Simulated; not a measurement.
Results of a calculation; reference values are marked as such.
Pa, 91 electrons, occupied as [Rn] 5f2 6d1 7s2. Level of theory: scalar-relativistic Kohn-Sham, PBEsol, spin-polarised, spherical densities, finite nucleus; open shells are filled with parallel spins first (spin-orbit coupling, left out, can overturn this in heavy ions); Fermi nuclear charge, rms radius 5.6995 fm (a radial shooting solver on a logarithmic mesh with Libxc functionals).

X-ray form factor f0, the Fourier transform of the density (f0(0) = 91):

| sin(theta)/lambda (1/angstrom) | f0 (electrons) |
|---|---|
| 0.05 | 89.203 |
| 0.1 | 85.125 |
| 0.15 | 80.548 |
| 0.2 | 76.073 |
| 0.25 | 71.799 |
| 0.3 | 67.794 |
| 0.4 | 60.746 |
| 0.5 | 54.814 |
| 0.6 | 49.685 |
| 0.8 | 41.274 |
| 1 | 34.872 |
| 1.25 | 28.706 |
| 1.5 | 23.827 |
| 2 | 17.321 |

The run behind this took 0.37 s of wall time on one thread (processor not recorded).
